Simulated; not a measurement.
Born–Oppenheimer molecular dynamics of C4H12FGa (18 atoms, charge 0, multiplicity 1). It starts at the highest image of a converged band. Of that band: A structure lower than the last end lies on the path between it and the top, so the climb from that side starts below the end, which may itself be a saddle point or a shallow side well. Neighbouring images differ by up to 1.3 eV, so the band resolves the path poorly. A vibrational analysis at the climbing image gives one clearly imaginary mode, 574i cm⁻¹: a first-order saddle point.

Theory: RKS PBE/def2-SVP.

```json
{"ensemble": "NVE (velocity Verlet)", "time step": "0.5 fs", "steps asked": "200", "starting velocities drawn for": "100 K", "seed": "5554"}
```

First frame:

```xyz
18
Properties=species:S:1:pos:R:3
Ga -0.039 -0.189 -0.123
C -0.174 0.386 1.961
H -1.244 0.565 2.182
H 0.293 -0.001 2.896
H 0.333 1.364 1.812
C 1.720 0.245 -0.935
H 1.879 -0.495 -1.750
H 1.623 1.229 -1.446
C 2.902 0.244 0.041
H 3.865 0.466 -0.467
H 2.779 1.003 0.842
H 3.016 -0.738 0.544
C -1.850 -0.315 -0.902
H -2.488 -0.975 -0.281
H -2.321 0.689 -0.932
H -1.827 -0.712 -1.936
F 0.317 -1.959 0.979
H 0.147 -1.035 1.581
```

Q: What does the run give?

A: All steps were run.

```json
{
 "steps done": "200",
 "time covered": "100 fs",
 "mean temperature over the second half": "83 K",
 "spread of the potential energy over the second half": "1.8 meV per atom",
 "mean potential energy of the second half above the start": "2.0 meV per atom"
}
```

The conserved energy stayed within 0.062 meV per atom of its start (net change 0.031 meV per atom), so the integration is sound. A run of 0.1 ps of so small a system gives no equilibrium averages. The orbitals stay closed-shell, which can raise the energy where a bond breaks towards radicals; this wasn't checked here.

Q: What happens to the structure?

A: Between its relaxed ends the band would form Ga1–F17, C2–H18 and break Ga1–C2, F17–H18. These pairs go: Ga1–F17 2.12 → 2.78 Å, C2–H18 1.51 → 2.40 Å, Ga1–C2 2.17 → 2.02 Å, F17–H18 1.12 → 0.95 Å. In the last frame they stand as before the step (other bonds may differ from the relaxed reactants and products). Also parted: Ga1–H18 1.91 → 2.64 Å. It ends as C4H11Ga + FH. Pairs count as bonded within 1.25 times the sum of covalent radii (0.12 Å more for H–H). This is one draw of velocities; another would differ in detail.

Q: How do temperature and energy run in time?

A: 
```
time (fs)  T (K)  potential energy less start (eV)  conserved less start (meV/atom)
        0    100                             0.000                             0.00
        5     66                             0.071                             0.02
       10     64                             0.075                             0.02
       15     60                             0.084                             0.04
       20     58                             0.089                             0.06
       25     78                             0.046                             0.05
       30     85                             0.031                             0.05
       35    110                            -0.020                             0.03
       40    101                            -0.002                             0.02
       45     99                             0.003                             0.02
       50    107                            -0.015                             0.02
       55    107                            -0.013                             0.03
       60    109                            -0.019                             0.03
       65     80                             0.042                             0.05
       70     77                             0.048                             0.04
       75     73                             0.057                             0.04
       80     65                             0.073                             0.03
       85     85                             0.032                             0.02
       90     73                             0.056                             0.02
       95     80                             0.042                             0.02
      100     63                             0.077                             0.03
```

Run time: 7.8 min on 4 threads of Arm Neoverse V2 (shared host), peak memory 0.25 GiB.
